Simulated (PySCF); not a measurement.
## Successive ionisation energies of meitnerium

Calculated with PySCF 2.14, two-component X2C-1e (Gaussian nucleus, no Breit or QED terms), each ion in its own even-tempered basis; GMP2 freezes the deep shells of the larger ions and drops the highest virtual spinors; eV.

| ion | configuration | GHF (spin-free) | GHF (screened spin-orbit) | GMP2 (screened spin-orbit) | NIST | kind |
| --- | --- | --- | --- | --- | --- | --- |
| Mt(87+) | [Ar] 3d4 | 12966.5 | 13216.4 | 13217.4 | 13200 ± 250 | theoretical |
| Mt(88+) | [Ar] 3d3 | 13190.4 | 13438.6 | 13439.6 | 13400 ± 300 | theoretical |
| Mt(89+) | [Ar] 3d2 | 13416.0 | 13682.5 | 13682.6 | 13700 ± 300 | theoretical |
| Mt(90+) | [Ar] 3d1 | 13628.9 | 13908.0 | 13907.9 | 13900 ± 300 | theoretical |
| Mt(91+) | [Ar] | 15152.2 | 14546.5 | 14547.9 | 14500 ± 300 | theoretical |
| Mt(92+) | [Ne] 3s2 3p5 | 15346.7 | 14740.6 | 14742.1 | 14700 ± 400 | theoretical |
| Mt(93+) | [Ne] 3s2 3p4 | 15542.0 | 14952.2 | 14953.2 | 14900 ± 400 | theoretical |
| Mt(94+) | [Ne] 3s2 3p3 | 15802.3 | 15148.4 | 15149.4 | 15100 ± 400 | theoretical |
| Mt(95+) | [Ne] 3s2 3p2 | 15999.7 | 17941.4 | 17943.2 | 17900 ± 400 | theoretical |
| Mt(96+) | [Ne] 3s2 3p1 | 16198.7 | 18192.7 | 18192.1 | 18200 ± 400 | theoretical |
| Mt(97+) | [Ne] 3s2 | 18707.7 | 18698.6 | 18703.0 | 18700 ± 400 | theoretical |
| Mt(98+) | [Ne] 3s1 | 18941.1 | 18931.9 | 18933.0 | 18900 ± 500 | theoretical |
